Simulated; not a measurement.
Reactions of `N[Si](N)(F)[SiH3]`.

Computed with an electronic-structure code on PBE0-D4/def2-TZVP structures; ΔE is electronic, products minus reactants. CCSD(T)/CBS adds triple-zeta CCSD(T) − MP2 to the extrapolated MP2 energy (def2 sets, frozen cores). This one scheme is used for every species. Functionals use def2-TZVPP. B3LYP here is the variant with VWN-RPA as its local correlation; programs differ in this. One conformer a species, not always the lowest.

| reaction | B3LYP-D4 (kcal/mol) | B2PLYP (kcal/mol) | CCSD/CBS(def2) (kcal/mol) |
| --- | --- | --- | --- |
| `N[Si](N)(F)[SiH3]` + CH₄ → `C[Si](N)(N)[SiH3]` + H–F | 41.0 | 42.0 | 39.9 |
| `N[Si](N)(F)[SiH3]` + `CC(F)S` → `CC(F)S[SiH3]` + `N[SiH](N)F` | -13.7 | -14.7 | -15.0 |
| `N[Si](N)(F)[SiH3]` + CH₃OH → `CO[Si](N)(F)[SiH3]` + NH₃ | -11.4 | -11.1 | -10.9 |
| `N[Si](N)(F)[SiH3]` + `CCO` → `CCO[SiH3]` + `N[SiH](N)F` | -23.2 | -25.1 | -24.7 |
| `N[Si](N)(F)[SiH3]` → `N[SiH3]` + `N[Si]F` | 35.4 | 33.7 | 36.5 |
| `N[Si](N)(F)[SiH3]` + HCl → `N[Si](N)([SiH3])Cl` + H–F | 10.7 | 11.7 | 10.4 |
| `N[Si](N)(F)[SiH3]` + `NCS` → `NCS[SiH3]` + `N[SiH](N)F` | -14.5 | -16.0 | -15.9 |
| `N[Si](N)(F)[SiH3]` + H₂O → `N[Si](N)(O)F` + SiH₄ | -30.7 | -32.7 | -31.6 |
| `N[Si](N)(F)[SiH3]` + NH₃ → `N[Si](N)(N)F` + SiH₄ | -18.0 | -19.3 | -19.1 |
| `N[Si](N)(F)[SiH3]` + HCl → `N[Si](F)([SiH3])Cl` + NH₃ | -8.7 | -8.5 | -8.4 |

Task: Give the CCSD(T)/CBS values in the same order. (An estimate is asked.)

Result: Computed: 39.1, -14.9, -11.0, -23.8, 37.1, 9.7, -15.8, -30.7, -18.3, -8.6 kcal/mol.

Largest T1 diagnostic: 0.014, for `N[Si]F`.

Wall times of runs on species here (2 to 15 atoms): PBE0-D4/def2-TZVPP single point (23 runs), 0.15 to 7 s each on 2 to 4 threads, plus one NVIDIA H100 GPU for 2 of the runs; PBE0-D4/def2-TZVP vibrational analysis (20 runs), 0.8 s to 4.3 min each on 2 to 4 threads. They ran on various AMD EPYC, Arm Neoverse and Intel Xeon processors (where recorded). Some hosts and some GPUs were shared, so the times are rough. The program was a development build.
